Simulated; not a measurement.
Db III, 103 electrons, occupied as [Rn] 5f14 6d2 7s1 (the NIST ground configuration). Calculated with a radial shooting solver on a logarithmic mesh with Libxc functionals: scalar-relativistic Kohn-Sham, PBE, spin-polarised, spherical densities, finite nucleus; open shells are filled with parallel spins first (spin-orbit coupling, left out, can overturn this in heavy ions); Fermi nuclear charge, rms radius 5.96 fm (estimated from 0.836 A^(1/3) + 0.57 fm).

Normalised radial functions P(r) = r R(r), r in bohr:

r,5f up,7s up,6d down
0.001939,0.0000,0.0551,0.0001
0.002257,0.0000,0.0578,0.0001
0.002648,0.0000,0.0601,0.0002
0.003083,0.0000,0.0616,0.0003
0.003618,0.0000,0.0621,0.0005
0.004212,0.0000,0.0614,0.0007
0.004943,0.0000,0.0590,0.0010
0.005754,0.0000,0.0547,0.0015
0.006753,0.0001,0.0477,0.0022
0.007861,0.0001,0.0385,0.0033
0.009152,0.0003,0.0264,0.0048
0.01074,0.0004,0.0107,0.0071
0.0125,0.0008,-0.0068,0.0101
0.01467,0.0013,-0.0272,0.0147
0.01708,0.0023,-0.0472,0.0208
0.02004,0.0039,-0.0667,0.0295
0.02334,0.0065,-0.0814,0.0404
0.02738,0.0110,-0.0893,0.0552
0.03188,0.0178,-0.0864,0.0727
0.03711,0.0285,-0.0710,0.0931
0.04355,0.0457,-0.0402,0.1168
0.0507,0.0701,0.0011,0.1391
0.0595,0.1073,0.0509,0.1582
0.06927,0.1563,0.0942,0.1672
0.08129,0.2244,0.1220,0.1601
0.09463,0.3049,0.1190,0.1319
0.111,0.4021,0.0775,0.0760
0.1293,0.4970,0.0060,0.0004
0.1505,0.5791,-0.0788,-0.0871
0.1766,0.6287,-0.1504,-0.1722
0.2056,0.6163,-0.1693,-0.2223
0.2413,0.5174,-0.1169,-0.2180
0.2809,0.3316,-0.0067,-0.1482
0.3296,0.0480,0.1306,-0.0143
0.3837,-0.2755,0.2229,0.1395
0.4503,-0.6218,0.2253,0.2794
0.5243,-0.9012,0.1217,0.3440
0.6103,-1.0865,-0.0541,0.3120
0.7162,-1.1566,-0.2442,0.1732
0.8338,-1.1112,-0.3547,-0.0307
0.9785,-0.9765,-0.3455,-0.2739
1.139,-0.8031,-0.2114,-0.4869
1.337,-0.6091,0.0255,-0.6551
1.556,-0.4389,0.2837,-0.7427
1.826,-0.2898,0.5244,-0.7564
2.126,-0.1821,0.6744,-0.7064
2.475,-0.1059,0.7229,-0.6120
2.904,-0.0542,0.6658,-0.4827
3.381,-0.0257,0.5376,-0.3503
3.968,-0.0102,0.3733,-0.2242
4.619,-0.0036,0.2301,-0.1314
5.421,-0.0010,0.1172,-0.0659
6.311,-0.0002,0.0514,-0.0297
7.405,0.0000,0.0173,-0.0108
8.621,0.0000,0.0049,-0.0034

5f up: eigenvalue -41.100 eV, 1 radial node at r = 0.338 bohr, <r> = 0.900 bohr, 90 % of the charge inside 1.40 bohr. 7s up: eigenvalue -21.479 eV, 6 radial nodes at r = 0.0118, 0.0505, 0.131, 0.283, 0.584, 1.32 bohr, <r> = 2.73 bohr, 90 % of the charge inside 3.90 bohr. 6d down (empty): eigenvalue -17.463 eV, 3 radial nodes at r = 0.129, 0.334, 0.817 bohr, <r> = 2.14 bohr, 90 % of the charge inside 3.22 bohr.

Timing: the calculation behind this took 2.6 s of wall time on one thread (processor not recorded).
